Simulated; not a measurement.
Reactions of C2H8O2Si (`COC[SiH2]O`).

Computed with an electronic-structure code on PBE0-D4/def2-TZVP structures; ΔE is electronic, products minus reactants. CBS: MP2 limit from def2 TZ/QZ plus the TZ coupled-cluster correction, frozen cores. This one scheme is used for every species, atoms too. DFT in def2-TZVPP. Open shells (•) are unrestricted, without spin–orbit coupling. Spin–orbit coupling would lower the free atoms: a little for C, O, Si. Each species was taken in one conformer, which may not be the lowest.

| reaction | ωB97M-V (kJ/mol) | CCSD/CBS(def2) (kJ/mol) |
| --- | --- | --- |
| `COC[SiH2]O` + `C=C[SiH](O)O` → `C=C[SiH](O)O[SiH2]O` + dimethyl ether | -144 | -150 |
| `COC[SiH2]O` + `CO[SiH](O)O` → `CO[SiH](O)O[SiH2]O` + dimethyl ether | -148 | -154 |
| `COC[SiH2]O` + `OCO` → `OCO[SiH2]O` + dimethyl ether | -126 | -129 |
| `COC[SiH2]O` → `[CH2]` (triplet) + `OC[SiH2]O` | 399 | 382 |
| `COC[SiH2]O` → 2 C• + 8 H• + 2 O• + Si• | 4793 | 4727 |
| `COC[SiH2]O` + PH₃ → `COC[SiH2]P` + H₂O | 70 | 65 |
| `COC[SiH2]O` + BH₃ → `B[SiH2]COC` + H₂O | 109 | 104 |
| `COC[SiH2]O` + `OBF` → `O[SiH2]B(O)F` + dimethyl ether | 18 | 14 |
| `COC[SiH2]O` → `OCOC[SiH3]` | 136 | 141 |
| `COC[SiH2]O` → `[CH2]OC`• + `O[SiH2]`• | 353 | 345 |

Problem. Give the CCSD(T)/CBS values in the same order. (Estimate.)

Solution. The calculation gave: -147, -151, -127, 394, 4790, 63, 102, 15, 140, 353 kJ/mol.

Largest T1 diagnostic: 0.016, for `[CH2]OC`•.

Wall times of runs on species here (3 to 15 atoms): PBE0-D4/def2-TZVPP single point (20 runs), 0.2 to 6.5 s each on 2 to 4 threads, plus one NVIDIA H100 GPU for 2 of the runs; CCSD(T)/def2-TZVPP single point (20 runs), 0.3 s to 6.6 min each on 2 to 4 threads, plus one NVIDIA H100 GPU for 2 of the runs. They ran on various AMD EPYC, Arm Neoverse and Intel Xeon processors (where recorded). Some hosts and some GPUs were shared, and the program was a development build.
